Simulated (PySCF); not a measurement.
**Circular dichroism: `Cl/C=C1/C[C@@H](Cl)[Si@@H]1Cl`, C$_{4}$H$_{5}$Cl$_{3}$Si**

Cartesian coordinates in Å; atom numbers follow the order of the lines, from 1:
```xyz
13

Cl    2.139    1.868    1.794
C     1.714    0.326    1.166
C     0.609    0.133    0.466
C     0.113   -1.155   -0.150
C    -1.054   -0.574   -0.970
Cl   -2.605   -1.401   -0.663
Si   -0.826    1.183   -0.183
Cl   -0.400    2.661   -1.464
H     2.431   -0.449    1.401
H     0.859   -1.667   -0.756
H    -0.240   -1.847    0.615
H    -0.890   -0.653   -2.044
H    -1.853    1.574    0.769
```

Theory: PySCF 2.14.0, TDDFT CAM-B3LYP/aug-cc-pVDZ circular dichroism and optical rotation, one conformer, gas phase. Geometry: GFN2-xTB.

(1) Assign R or S to each stereocentre.

(2) Which excitations and rotatory strengths does the calculation give?

Results:

(1) C5 R, Si7 R.

(2) Rotatory strengths R in 10⁻⁴⁰ esu² cm², velocity form and length form (origin at the centre of mass); f in length form.
```csv
state,E (eV),λ (nm),f,R (velocity),R (length),main
1,5.54,224,0.172,+65.4,+65.7,"HOMO→LUMO 0.68, HOMO−1→LUMO 0.23"
2,5.76,215,0.120,-49.3,-49.6,"HOMO−1→LUMO 0.61, HOMO→LUMO 0.28"
3,6.24,199,0.010,+18.0,+18.0,"HOMO−3→LUMO 0.66, HOMO−2→LUMO 0.15"
4,6.44,193,0.002,+4.9,+4.9,"HOMO→LUMO+2 0.23, HOMO→LUMO+6 0.22"
5,6.53,190,0.001,-5.9,-5.8,"HOMO−2→LUMO 0.57, HOMO−4→LUMO 0.15"
6,6.61,188,0.006,-1.1,-1.1,"HOMO→LUMO+1 0.69, HOMO→LUMO+6 0.14"
7,6.80,182,0.007,+2.8,+3.1,"HOMO−1→LUMO+1 0.16, HOMO→LUMO+2 0.12"
8,6.82,182,0.0006,+8.8,+9.0,"HOMO−4→LUMO 0.57, HOMO−2→LUMO 0.08"
9,6.94,179,0.005,-7.1,-7.5,"HOMO→LUMO+3 0.26, HOMO−1→LUMO+1 0.13"
10,7.02,177,0.002,+3.9,+4.2,"HOMO−1→LUMO+5 0.19, HOMO→LUMO+5 0.12"
11,7.23,171,0.004,-2.4,-2.5,"HOMO→LUMO+3 0.36, HOMO→LUMO+2 0.25"
12,7.32,169,0.018,+30.7,+31.4,"HOMO→LUMO+5 0.39, HOMO→LUMO+2 0.12"
13,7.40,168,0.021,-2.4,-3.5,"HOMO−1→LUMO+1 0.20, HOMO−1→LUMO+5 0.16"
14,7.48,166,0.012,-12.3,-12.6,"HOMO−1→LUMO+3 0.36, HOMO−1→LUMO+2 0.14"
15,7.56,164,0.029,-78.0,-77.3,"HOMO−2→LUMO+1 0.28, HOMO−2→LUMO+2 0.25"
16,7.71,161,0.014,-11.5,-11.2,"HOMO−3→LUMO+2 0.17, HOMO−3→LUMO+3 0.14"
```

Among the states computed, the strongest CD band (largest |R|) is state 15. The largest dissymmetry factor in size, g = 4R/(D+G), with D and G the electric and magnetic dipole strengths, is +0.16 for state 8 (velocity form, f = 0.0006), among bands with |R| over 0.5. The mirror image has the same energies and oscillator strengths and all R with the opposite sign.

Time and hardware: the PySCF run behind this (13 atoms in its input) took 3.6 min on one thread of Arm Neoverse V1, with a peak memory of 1.2 GiB. The host was shared with other jobs.
